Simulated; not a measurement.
B3LYP has the VWN-RPA correlation part, as in Gaussian. 

Cartesian coordinates (Å):
```xyz
57

Mg     0.0000     0.0000    -0.0012
N      2.0187    -0.0004    -0.0002
N      2.4047     2.4037     0.0004
C      2.8100     1.1301     0.0005
C      2.8095    -1.1313     0.0004
C      4.2165     0.7103     0.0017
C      4.2162    -0.7121     0.0016
C      5.4181     1.4326     0.0029
C      5.4175    -1.4349     0.0027
C      6.6187     0.7059     0.0040
C      6.6184    -0.7086     0.0039
H      5.4043     2.5324     0.0029
H      5.4033    -2.5346     0.0025
H      7.5795     1.2427     0.0049
H      7.5790    -1.2458     0.0046
N      0.0004     2.0187    -0.0006
N     -2.4037     2.4047    -0.0010
C     -1.1301     2.8100    -0.0008
C      1.1313     2.8095    -0.0002
C     -0.7103     4.2165    -0.0007
C      0.7121     4.2162    -0.0003
C     -1.4326     5.4181    -0.0009
C      1.4349     5.4175    -0.0002
C     -0.7059     6.6187    -0.0007
C      0.7086     6.6184    -0.0004
H     -2.5324     5.4043    -0.0012
H      2.5346     5.4033     0.0001
H     -1.2427     7.5795    -0.0010
H      1.2458     7.5790    -0.0004
N     -2.0187     0.0004    -0.0015
N     -2.4047    -2.4037    -0.0017
C     -2.8100    -1.1301    -0.0016
C     -2.8095     1.1313    -0.0012
C     -4.2165    -0.7103    -0.0014
C     -4.2162     0.7121    -0.0011
C     -5.4181    -1.4326    -0.0013
C     -5.4175     1.4349    -0.0007
C     -6.6187    -0.7058    -0.0009
C     -6.6184     0.7087    -0.0005
H     -5.4043    -2.5323    -0.0015
H     -5.4032     2.5346    -0.0004
H     -7.5796    -1.2426    -0.0008
H     -7.5790     1.2459    -0.0002
N     -0.0004    -2.0187    -0.0012
N      2.4037    -2.4047     0.0001
C      1.1301    -2.8100    -0.0006
C     -1.1313    -2.8095    -0.0015
C      0.7103    -4.2165    -0.0006
C     -0.7121    -4.2162    -0.0012
C      1.4326    -5.4181     0.0000
C     -1.4349    -5.4175    -0.0012
C      0.7058    -6.6187     0.0000
C     -0.7087    -6.6184    -0.0006
H      2.5323    -5.4043     0.0004
H     -2.5346    -5.4033    -0.0016
H      1.2426    -7.5796     0.0003
H     -1.2459    -7.5790    -0.0007
```
Charge 0, spin multiplicity 1.

Problem. What charge on the central atom (Mulliken), HOMO–LUMO gap, vertical electron affinity (Delta-SCF), HOMO, dipole moment, total energy, vertical ionisation energy (Delta-SCF) and LUMO does B3LYP-D3(BJ)/def2-SVP // PBE-D3(BJ)/def2-SVP run with an electronic-structure code give?

Solution. 
The charge on the central atom (Mulliken) comes out as 0.94 e and the HOMO–LUMO gap is 2.14 eV. The vertical electron affinity (Delta-SCF) is 1.94 eV. The HOMO comes out as -5.17 eV and the dipole moment is 0.00 D. The total energy comes out as -1866.2818 Ha and the vertical ionisation energy (Delta-SCF) comes out as 6.23 eV. The LUMO is -3.03 eV.
